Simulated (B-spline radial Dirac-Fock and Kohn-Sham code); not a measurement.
## Compton profile of Fl

System: the free flerovium atom, 1s2 2s2 2p6 3s2 3p6 3d10 4s2 4p6 4d10 4f14 5s2 5p6 5d10 5f14 6s2 6p6 6d10 7s1 7p3 (not the ground configuration).

These are calculated numbers from a B-spline atomic structure program; the model is the impulse approximation on Dirac-Fock densities. pz is in atomic units of momentum; subshell profiles are per electron, for a selection of subshells; open shells are spread over both j values by their weights.

```
  pz   J total   J 4p1/2   J 4d3/2   J 6p3/2   J 7p3/2
   0     13.25    0.0491    0.0420     0.265     0.978
 0.1     13.20    0.0491    0.0420     0.265     0.973
0.14     13.14    0.0491    0.0420     0.265     0.963
0.21     12.96    0.0491    0.0420     0.265     0.916
 0.3     12.55    0.0491    0.0420     0.265     0.794
0.43     11.74    0.0491    0.0420     0.263     0.543
0.61     10.65    0.0491    0.0420     0.257     0.243
0.88     9.553    0.0491    0.0420     0.237    0.0529
 1.3     8.337    0.0491    0.0420     0.179    0.0156
 1.8     6.890    0.0490    0.0420    0.0998    0.0133
 2.6     5.230    0.0485    0.0419    0.0287   0.00392
 3.8     4.079    0.0467    0.0416    0.0170   0.00115
 5.4     2.873    0.0414    0.0400   0.00915  0.000720
 7.8     1.786    0.0285    0.0330   0.00216  0.000148
  11     1.200    0.0123    0.0186   0.00154  0.000107
  16    0.6717   0.00390   0.00455  0.000280  1.89e-05
  23    0.3355   0.00331   0.00193  0.000196  1.32e-05
  33    0.1507   0.00101   0.00144  3.23e-05  2.18e-06
  48   0.05931  0.000198  0.000394  1.81e-05  1.21e-06
  68   0.02330  0.000171  6.01e-05  9.00e-06    < 1e-6
  98  0.009029  7.81e-05  5.56e-06  1.93e-06    < 1e-6
```

J(0) = 13.25. The 7p3/2 subshell gives the largest part, 15 %.

Mean momentum ⟨p⟩ by subshell (a.u.): 1s1/2 185, 2s1/2 65.1, 2p1/2 82.9, 2p3/2 53.5, 3s1/2 30.0, 3p1/2 35.7, 3p3/2 27.0, 3d3/2 32.4, 3d5/2 30.5, 4s1/2 16.1, 4p1/2 18.2, 4p3/2 14.8, 4d3/2 16.8, 4d5/2 16.0, 4f5/2 17.9, 4f7/2 17.5, 5s1/2 8.70, 5p1/2 9.47, 5p3/2 7.84, 5d3/2 8.31, 5d5/2 7.93, 5f5/2 7.72, 5f7/2 7.53, 6s1/2 4.18, 6p1/2 4.35, 6p3/2 3.37, 6d3/2 3.00, 6d5/2 2.77, 7s1/2 1.45, 7p1/2 1.27, 7p3/2 0.804.
